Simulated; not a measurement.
Consider the redistribution: `[SiH3][AsH][SiH3]` + `OCB[SiH2]F` → `F[SiH2]BC[SiH3]` + `O[AsH][SiH3]`.

Gas-phase electronic energies from the program, PBE0-D4/def2-TZVP geometries. CCSD(T)/CBS is the MP2 limit (def2-TZVPP, def2-QZVPP) plus CCSD(T) − MP2 in def2-TZVPP, frozen cores. Functionals use def2-TZVPP. B3LYP here is the variant with VWN-RPA as its local correlation; programs differ in this. For As outer-core shells are correlated without core-valence functions, which leaves a few kJ/mol of doubt a bond. Scalar relativity is left out up to krypton. One conformer a species, not always the lowest. Close contacts that the SMILES don't draw, and that count in the energies: H···B 1.47 Å in `OCB[SiH2]F`.

```
            species  B3LYP-D4 energy (Eh)
`[SiH3][AsH][SiH3]`           -2819.20019
       `OCB[SiH2]F`            -531.29822
  `F[SiH2]BC[SiH3]`            -746.79426
     `O[AsH][SiH3]`           -2603.72093
```

**Question.** Work out ΔE.

**Answer.** ΔE = (-746.79426) + (-2603.72093) − (-2819.20019) − (-531.29822) = -0.01678 Eh = -44.1 kJ/mol. CCSD(T)/CBS gives -41.9 kJ/mol.

Largest T1 diagnostic among the species: 0.013.

In def2-TZVPP, CCSD(T) changes the Hartree–Fock value by +20.5 kJ/mol (the triples alone add +3.9 kJ/mol) and MP2 changes it by +20.1 kJ/mol.

Wall-clock times of runs on species here (8 to 13 atoms): PBE0-D4/def2-TZVPP single point (4 runs), 2.1 to 3.9 s each; PBE0-D4/def2-TZVP vibrational analysis (3 runs), 1.8 to 1.9 min each. They ran on 2 to 4 threads of Arm Neoverse V1 or Arm Neoverse V2. The hosts were shared with other jobs. The program was a development build.
